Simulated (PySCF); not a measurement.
Species: C4H7BF2O3.
Numbering: `[F:1][CH:2]([F:3])[O:4][C@@H:5]1[CH2:6][CH2:7][O:8][BH:9][O:10]1`

Structure used (PBE0-D3(BJ)/def2-SVP), in Å, numbered top down from 1:
```xyz
17
C4H7BF2O3 angstrom
F      2.8319   -0.9160    1.3253
C      2.3440   -1.2380    0.1068
F      2.8118   -2.4373   -0.2233
O      0.9861   -1.3414    0.1589
C      0.3007   -0.1398    0.3396
C     -1.1605   -0.4565    0.5509
C     -1.9699    0.8241    0.5245
O     -1.7084    1.5789   -0.6412
B     -0.5107    1.4746   -1.2634
O      0.4885    0.6660   -0.7962
H      2.6896   -0.4792   -0.6155
H      0.7241    0.3965    1.2094
H     -1.4774   -1.1320   -0.2604
H     -1.2939   -0.9916    1.5022
H     -1.7448    1.4469    1.4087
H     -3.0470    0.6029    0.5495
H     -0.3075    2.1186   -2.2592
```

Probes without a nucleus sit at each ring's centroid and 1 Å off its mean plane on both sides; NICS is minus the shielding there, NICSzz its component along the normal. Level: GIAO PBE/pcSseg-1 (PySCF, non-relativistic, gas phase) on the PBE0-D3(BJ)/def2-SVP geometry, one conformer.

Ring bond lengths (Å): C5–C6 1.510, C6–C7 1.515, C7–O8 1.413, O8–B9 1.354, B9–O10 1.368, O10–C5 1.405.

Q: What do the NICS probes read (ppm)?

A: 
| ring | type | NICS(0) | NICS(1), two faces | NICS(1)zz, two faces | rms pucker (Å) | centre to ring atoms, mean (Å) |
| --- | --- | --- | --- | --- | --- | --- |
| C5–C6–C7–O8–B9–O10 | 6-membered ring with B and 2 O; formal bonds all single | -1.8 | -2.3 / -1.0 | 1.3 / 0.7 | 0.19 | 1.40 |

Q: What do they say, and how far can they be read as aromaticity?

A: 
- C5–C6–C7–O8–B9–O10: mean NICS(1)zz 1.0 ppm, near zero. C5, C6, C7 have four or more neighbours, and the NICS criterion for π rings isn't applied.

Q: Give the inner angles of the rings.

A: 
- C5–C6–C7–O8–B9–O10: C5 111.3°, C6 109.7°, C7 111.5°, O8 120.1°, B9 122.3°, O10 121.2°; sum 696.1° against 720° for a flat convex ring.

Q: How shielded are the nuclei of the rings and their hydrogens (means over atoms taken as equivalent)?

A: 
```csv
atoms,environment,σ isotropic (ppm),"principal values of the symmetric part, first atom (ppm)"
C5,sp3 carbon bearing two oxygens,85.9,"64.8, 88.1, 104.7"
C6,ring CH2 carbon,144.4,"136.5, 142.5, 154.2"
C7,sp3 carbon bound to oxygen,116.6,"94.3, 97.6, 157.9"
O8,boron-bound oxygen,187.6,"55.6, 173.0, 334.2"
B9,three-coordinate boron,73.0,"57.7, 71.6, 89.6"
O10,boron-bound oxygen,148.4,"26.8, 130.8, 287.4"
H12,methine hydrogen,25.67,"22.2, 26.4, 28.4"
H13,methylene hydrogen,29.31,"25.6, 29.0, 33.4"
H14,methylene hydrogen,29.31,"25.6, 28.0, 34.3"
H15,methylene hydrogen,27.03,"22.9, 26.1, 32.1"
H16,methylene hydrogen,27.12,"22.7, 26.5, 32.2"
H17,B–H hydrogen,26.99,"23.7, 26.3, 31.0"
```

Q: How do the values depend on the level or the medium?

A: 
```tsv
level	NICS(0), C5–C6–C7–O8–B9–O10	mean NICS(1)zz, C5–C6–C7–O8–B9–O10
PBE/pcSseg-1, gas	-1.8	1.0
PBE0/pcSseg-1, gas	-2.0	0.9
PBE0/pcSseg-1, IEF-PCM chloroform	-2.0	1.0
```

The geometry is the same throughout; the continuum's cavity takes Bondi-type radii × 1.2.

Wall times with 17 atoms in the input: PBE0/pcSseg-1 NMR shielding (2 runs), 67 to 68 s each; PBE/pcSseg-1 NMR shielding, 80 s. They ran on one thread of Arm Neoverse N1. The times give a sense of scale, and aren't a controlled comparison. The hosts were shared with other jobs.
